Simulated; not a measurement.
`C[SiH2][CH2][SbH2]` + H₂O → `O[SiH2][CH2][SbH2]` + CH₄ at 298.15 K and 1 bar (formal hydrolysis of the Si–C bond).

Gas-phase electronic energies from the program, PBE0-D4/def2-TZVP geometries. CBS: MP2 limit from def2 TZ/QZ plus the TZ coupled-cluster correction, frozen cores. This one scheme is used for every species. def2 core potentials past Kr. For Sb outer-core shells are correlated without core-valence functions, which leaves a few kJ/mol of doubt a bond. Each species was taken in one conformer, which may not be the lowest.

```csv
species,CCSD(T)/CBS energy (Eh),H − E (kJ/mol),S (J/(mol·K))
`C[SiH2][CH2][SbH2]`,-610.61454,270.9,380.7
H₂O,-76.37941,66.4,188.7
`O[SiH2][CH2][SbH2]`,-646.56944,210.8,366.9
CH₄,-40.46206,127.4,186.2
```

H − E and S are ideal-gas, rigid-rotor, harmonic terms from PBE0-D4/def2-TZVP, for one conformer and one mirror image of each species. 1 Eh = 2625.50 kJ/mol, R = 8.31446 J/(mol·K).

Q: By hand: ΔE, ΔH, ΔS and ΔG.

A: ΔE = (-646.56944) + (-40.46206) − (-610.61454) − (-76.37941) = -0.03755 Eh = -98.6 kJ/mol. Δ(H − E) = 210.8 + 127.4 − 270.9 − 66.4 = 0.9, so ΔH = -97.7 kJ/mol. ΔS = 366.9 + 186.2 − 380.7 − 188.7 = -16.3 J/(mol·K). ΔG = -97.7 − 298.15 × (-16.3)/1000 = -92.8 kJ/mol.

Q: By hand: the equilibrium constant, and the temperature at which ΔG would vanish if ΔH and ΔS stayed fixed.

A: log₁₀ K = −ΔG/(RT ln 10) = 16.3. ΔG = 0 at ΔH/ΔS = 5994 K, far beyond where these terms or the molecules hold.

ΔH outweighs TΔS. A doubt of 5 kJ/mol in ΔE shifts log₁₀ K by 0.9 here. Other conformers and mirror images would add mixing entropy, several J/(mol·K) or more a flexible species. Modes under 60 cm⁻¹, often nearly free rotors, make the harmonic entropy too high. These are equilibria of isolated gas molecules and say nothing of rates. Largest T1 diagnostic: 0.013 (customary marks: 0.02 for closed shells, 0.045 for open ones).

Wall-clock times of runs on species here (3 to 13 atoms): PBE0-D4/def2-TZVP relaxation (4 runs), 0.8 to 96 s each; PBE0-D4/def2-TZVP vibrational analysis (4 runs), 0.8 s to 2.6 min each. They ran on 2 to 4 threads of Arm Neoverse V2 or Intel Xeon Platinum 8488C (where recorded). Some hosts were shared, so the times are rough. The program was a development build.
